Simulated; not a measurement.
Lr+, 102 electrons, occupied as [Rn] 5f14 7p2 (not the ground configuration).

Calculated with a radial shooting solver on a logarithmic mesh with Libxc functionals: scalar-relativistic Kohn-Sham, r2SCAN, spin-polarised, spherical densities, finite nucleus; open shells are filled with parallel spins first (spin-orbit coupling, left out, can overturn this in heavy ions); meta-GGA in the generalised Kohn-Sham scheme; Fermi nuclear charge, rms radius 5.95 fm (estimated from 0.836 A^(1/3) + 0.57 fm).

Energy parts (hartree):
part                       energy
total                 -37496.0432
kinetic                46614.3730
electron-nucleus      -97205.2983
Hartree                13676.6252
exchange-correlation    -581.7431

Orbitals (lengths in bohr, moments of r in powers of bohr; r(max) is where P^2 peaks; r(90%) holds 90 % of the orbital's charge):
orbital,occ.,eigenvalue (hartree),r(max),<r^4>,r(90%)
1s up,1,-5656.445,0.006490,1.045e-07,0.0215
1s down,1,-5656.445,0.006490,1.045e-07,0.0215
2s up,1,-1108.618,0.04014,0.00001344,0.0753
2s down,1,-1108.618,0.04014,0.00001344,0.0753
2p up,3,-878.0519,0.03566,0.00001405,0.0761
2p down,3,-878.0515,0.03566,0.00001405,0.0761
3s up,1,-290.5744,0.1147,0.0004727,0.183
3s down,1,-290.5743,0.1147,0.0004727,0.183
3p up,3,-227.9893,0.1205,0.0006260,0.196
3p down,3,-227.9891,0.1205,0.0006260,0.196
3d up,5,-182.8751,0.09926,0.0004942,0.186
3d down,5,-182.8750,0.09926,0.0004942,0.186
4s up,1,-79.33445,0.2543,0.009037,0.379
4s down,1,-79.33402,0.2543,0.009037,0.379
4p up,3,-58.94782,0.2774,0.01344,0.420
4p down,3,-58.94740,0.2774,0.01344,0.420
4d up,5,-41.66632,0.2799,0.01648,0.443
4d down,5,-41.66585,0.2799,0.01648,0.443
4f up,7,-24.55864,0.2389,0.01624,0.443
4f down,7,-24.55821,0.2389,0.01624,0.443
5s up,1,-18.91741,0.5156,0.1449,0.756
5s down,1,-18.91628,0.5156,0.1449,0.756
5p up,3,-12.36743,0.5795,0.2497,0.867
5p down,3,-12.36669,0.5795,0.2497,0.867
5d up,5,-6.35347,0.6429,0.4716,1.02
5d down,5,-6.35257,0.6429,0.4714,1.02
5f up,7,-0.87168,0.7611,2.876,1.56
5f down,7,-0.86920,0.7608,2.812,1.56
6s up,1,-3.08419,1.075,3.425,1.67
6s down,1,-3.08103,1.075,3.441,1.67
6p up,3,-1.55315,1.313,9.377,2.15
6p down,3,-1.55193,1.314,9.217,2.14
7p up,2,-0.29785,3.788,560.9,6.01

The highest occupied level is 7p up at -8.105 eV. The electron density at the nucleus is 1.781e+07 e/bohr^3 (large components only). The spin density at the nucleus is 7.066 e/bohr^3 (1s -0.972, 2s 0.584, 3s 0.890, 4s 0.448, 5s 1.597, 6s 4.518).

Cost: the calculation behind this needed 0.45 s of wall time on one thread (processor not recorded).
